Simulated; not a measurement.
Kinetic energies: the exact non-interacting value of the Kohn-Sham orbitals and orbital-free approximations, as 100 (|E| - |E exact|)/|E exact|, negative where the magnitude is too small. Species: P [Ne] 3s2 3p3; Eu+ [Xe] 4f7 6s1; In3+ [Kr] 4d10. Method: non-relativistic Kohn-Sham, PBE, spin-polarised, spherical densities, point nucleus; computed with a radial shooting solver on a logarithmic mesh with Libxc functionals. Every spin shell is full or empty, so the densities are truly spherical. Functionals are evaluated on that one density, not self-consistently.

| functional | P | Eu+ | In3+ |
|---|---|---|---|
| exact (hartree) | 340.654 | 10423.1 | 5737.96 |
| Thomas-Fermi | -7.37 | -5.01 | -5.32 |
| TF + vW/9 | -0.49 | -0.74 | -0.67 |
| TF + vW/5 | +5.02 | +2.68 | +3.05 |
| LC94 | +0.19 | -0.01 | +0.08 |
| revAPBEK | +0.70 | +0.19 | +0.31 |
| Perdew 92 | -0.48 | -0.73 | -0.66 |
| Thakkar | 0.00 | -0.73 | -0.56 |
| Pearson | -1.59 | -0.93 | -0.92 |
| LKT | +31.39 | +17.48 | +19.36 |
| PG1 | +25.48 | +13.66 | +15.22 |
| DePristo-Kress | +0.08 | -0.20 | -0.08 |
| Ernzerhof | +0.16 | -0.50 | -0.38 |

Timing: 3 timed runs behind this took 0.12 to 0.24 s of wall time each, on one thread (processor not recorded).
